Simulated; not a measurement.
Values are calculated unless marked as measured or tabulated.
The radium ion Ra2+ inside a hard spherical wall (all orbitals vanish at R), configuration held at [Rn] and not refilled when levels cross. Code: a radial shooting solver on a logarithmic mesh with Libxc functionals. Model: scalar-relativistic Kohn-Sham, LDA (Slater exchange, Perdew-Wang correlation), spin-unpolarised, spherical densities, finite nucleus; Fermi nuclear charge, rms radius 5.7211 fm. Eigenvalues in eV, with the zero of energy where the potential of the charges vanishes at infinity; a dash marks a level that is unbound or too diffuse for the functional's potential to be trusted. A positive occupied level is held by the wall or, in an anion where self-interaction has pushed it up, behind a barrier. The pressure on the wall is -dE/dV.

R (bohr) = free: E (hartree) -24949.6265; kinetic (hartree) 28803.812; e(5p) -172.15; e(5d) -81.773; e(6s) -47.513; e(6p) -28.870; e(7s, empty) -12.653; e(6d, empty) -11.803; pressure (GPa) 0
R (bohr) = 20: E (hartree) -24949.6265; kinetic (hartree) 28803.812; e(5p) -172.15; e(5d) -81.773; e(6s) -47.513; e(6p) -28.870; e(7s, empty) -12.653; e(6d, empty) -11.803; pressure (GPa) < 0.0001
R (bohr) = 15: E (hartree) -24949.6265; kinetic (hartree) 28803.812; e(5p) -172.15; e(5d) -81.773; e(6s) -47.513; e(6p) -28.870; e(7s, empty) -12.653; e(6d, empty) -11.803; pressure (GPa) < 0.0001
R (bohr) = 12: E (hartree) -24949.6265; kinetic (hartree) 28803.812; e(5p) -172.15; e(5d) -81.773; e(6s) -47.513; e(6p) -28.870; e(7s, empty) -12.653; e(6d, empty) -11.803; pressure (GPa) < 0.0001
R (bohr) = 10: E (hartree) -24949.6265; kinetic (hartree) 28803.812; e(5p) -172.15; e(5d) -81.773; e(6s) -47.513; e(6p) -28.869; e(7s, empty) -12.647; e(6d, empty) -11.801; pressure (GPa) < 0.0001
R (bohr) = 7: E (hartree) -24949.6264; kinetic (hartree) 28803.814; e(5p) -172.15; e(5d) -81.766; e(6s) -47.507; e(6p) -28.864; e(7s, empty) -12.299; e(6d, empty) -11.676; pressure (GPa) 0.0183
R (bohr) = 4: E (hartree) -24949.4421; kinetic (hartree) 28805.288; e(5p) -169.52; e(5d) -79.241; e(6s) -45.446; e(6p) -26.460; e(7s, empty) 1.690; e(6d, empty) -5.382; pressure (GPa) 59.6
R (bohr) = 2: E (hartree) -24931.5601; kinetic (hartree) 28883.220; e(5p) -120.33; e(5d) -32.043; e(6s) 20.171; e(6p) 60.494; e(7s, empty) 238.86; e(6d, empty) 120.30; pressure (GPa) 27700
R (bohr) = 1.5: E (hartree) -24875.0303; kinetic (hartree) 29082.980; e(5p) -49.665; e(5d) 47.136; e(6s) 182.34; e(6p) 255.50; e(7s, empty) 639.80; e(6d, empty) 349.36; pressure (GPa) 239000

Timing: 9 timed runs behind this took 0.14 to 0.17 s of wall time each (median 0.16 s), on one thread (processor not recorded).
